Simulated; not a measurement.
One change: `O[SiH2]OC(O)F` becomes `CCOC(O)F`.

PBE0-D4/def2-TZVP geometries, multiplicity 1. Each molecule was computed in one conformer, which needn't be the lowest.

```
                             property  `O[SiH2]OC(O)F`
   HOMO energy (PBE0/def2-TZVPP) / eV            -8.94
    LUMO energy (PBE/def2-TZVPP) / eV            -0.48
 HOMO–LUMO gap (PBE0/def2-TZVPP) / eV             9.34
LUMO energy (ωB97M-V/def2-TZVPP) / eV             1.99
  HOMO–LUMO gap (PBE/def2-TZVPP) / eV             6.94
   LUMO energy (PBE0/def2-TZVPP) / eV             0.41
```

**Question.** What does the change do to each property? (Estimate.)

**Answer.** The program gave:
```tsv
property	`CCOC(O)F`	shift
HOMO energy (PBE0/def2-TZVPP) / eV	-8.30	0.64
LUMO energy (PBE/def2-TZVPP) / eV	0.38	0.86
HOMO–LUMO gap (PBE0/def2-TZVPP) / eV	9.53	0.19
LUMO energy (ωB97M-V/def2-TZVPP) / eV	2.62	0.63
HOMO–LUMO gap (PBE/def2-TZVPP) / eV	7.00	0.06
LUMO energy (PBE0/def2-TZVPP) / eV	1.23	0.82
```

With PBE0 the HOMO rises by 0.64 eV and the LUMO rises by 0.82 eV, so the gap widens by about 0.18 eV. PBE moves the HOMO by 0.80 eV and ωB97M-V by 0.53 eV.

Positive LUMOs are unbound, so they and the gaps depend on the basis.

Wall-clock times of runs on species here: PBE0-D4/def2-TZVP relaxation (2 runs), 6 to 54 s each. They ran on 2 to 4 threads of AMD EPYC 7R13 or Arm Neoverse V1, plus one NVIDIA H100 GPU for one of the runs. Shared hosts and GPUs; development build.
